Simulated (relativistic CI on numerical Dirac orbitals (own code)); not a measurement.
## Inner-shell lines of As¹⁶⁺

Computed by Dirac-Coulomb-Breit CI, KLI orbitals optimised for each configuration, model QED (radiative potential, 1s self-energy scaled to tabulated hydrogen-like ionisation energies), unscaled Slater integrals (own radial code, finite nucleus).

CI space (outside the closed core 2s2 2p6): 1s2 3s2 3p5, 1s 3s2 3p6, 1s 3s2 3p5 4p, 1s 3s 3p6 4p, 1s2 3s 3p6. Levels of other configurations are missing.

The table holds the strongest lines. The upper levels have an inner-shell vacancy. Auger decay, open to those above the ionisation limit, is not computed, and radiative decays to configurations outside the model are missing too. Absolute energies can be off by a few tenths of a per cent, so close lines can change order. LS names give the leading component, which can be well under half, for lower levels too. Brackets number the levels in order of energy.

```
 E (eV)                      Upper                    Lower   A (s⁻¹)  gA (s⁻¹)
11818.9      1s 3s2 3p6 2S_1/2 [4]  1s2 3s2 3p5 2P°_1/2 [2]  1.11e+14  2.22e+14
11826.0      1s 3s2 3p6 2S_1/2 [4]  1s2 3s2 3p5 2P°_3/2 [1]  2.19e+14  4.38e+14
12151.2  1s 3s 3p6 4p 4P°_3/2 [24]    1s2 3s 3p6 2S_1/2 [3]  7.24e+12  2.90e+13
12153.7   1s 3s2 3p5 4p 4D_5/2 [6]  1s2 3s2 3p5 2P°_3/2 [1]  1.30e+13  7.83e+13
12154.8  1s 3s 3p6 4p 2P°_3/2 [26]    1s2 3s 3p6 2S_1/2 [3]  4.01e+13  1.61e+14
12155.3  1s 3s 3p6 4p 2P°_1/2 [27]    1s2 3s 3p6 2S_1/2 [3]  4.79e+13  9.58e+13
12155.4   1s 3s2 3p5 4p 2S_1/2 [8]  1s2 3s2 3p5 2P°_3/2 [1]  3.76e+13  7.53e+13
12156.4  1s 3s2 3p5 4p 2D_3/2 [17]  1s2 3s2 3p5 2P°_1/2 [2]  1.36e+13  5.45e+13
12157.3  1s 3s2 3p5 4p 2D_5/2 [10]  1s2 3s2 3p5 2P°_3/2 [1]  2.59e+13  1.56e+14
12157.4  1s 3s2 3p5 4p 2P_3/2 [11]  1s2 3s2 3p5 2P°_3/2 [1]  3.01e+13  1.21e+14
12157.5  1s 3s2 3p5 4p 2P_1/2 [12]  1s2 3s2 3p5 2P°_3/2 [1]  1.40e+13  2.79e+13
12158.0  1s 3s2 3p5 4p 4P_3/2 [18]  1s2 3s2 3p5 2P°_1/2 [2]  1.45e+13  5.80e+13
12158.4  1s 3s 3p6 4p 2P°_1/2 [28]    1s2 3s 3p6 2S_1/2 [3]  1.27e+13  2.54e+13
12158.7  1s 3s2 3p5 4p 2D_5/2 [13]  1s2 3s2 3p5 2P°_3/2 [1]  2.21e+13  1.33e+14
12159.6  1s 3s2 3p5 4p 2D_3/2 [14]  1s2 3s2 3p5 2P°_3/2 [1]  2.82e+13  1.13e+14
12159.7  1s 3s2 3p5 4p 2P_1/2 [20]  1s2 3s2 3p5 2P°_1/2 [2]  4.60e+13  9.20e+13
12160.0  1s 3s2 3p5 4p 2P_3/2 [21]  1s2 3s2 3p5 2P°_1/2 [2]  3.23e+13  1.29e+14
12160.9  1s 3s 3p6 4p 2P°_3/2 [29]    1s2 3s 3p6 2S_1/2 [3]  1.47e+13  5.90e+13
12161.3  1s 3s2 3p5 4p 4P_1/2 [15]  1s2 3s2 3p5 2P°_3/2 [1]  6.50e+12  1.30e+13
12163.7  1s 3s2 3p5 4p 2S_1/2 [22]  1s2 3s2 3p5 2P°_1/2 [2]  8.75e+12  1.75e+13
```

The run behind this took 0.14 s of wall time on one thread (processor not recorded).
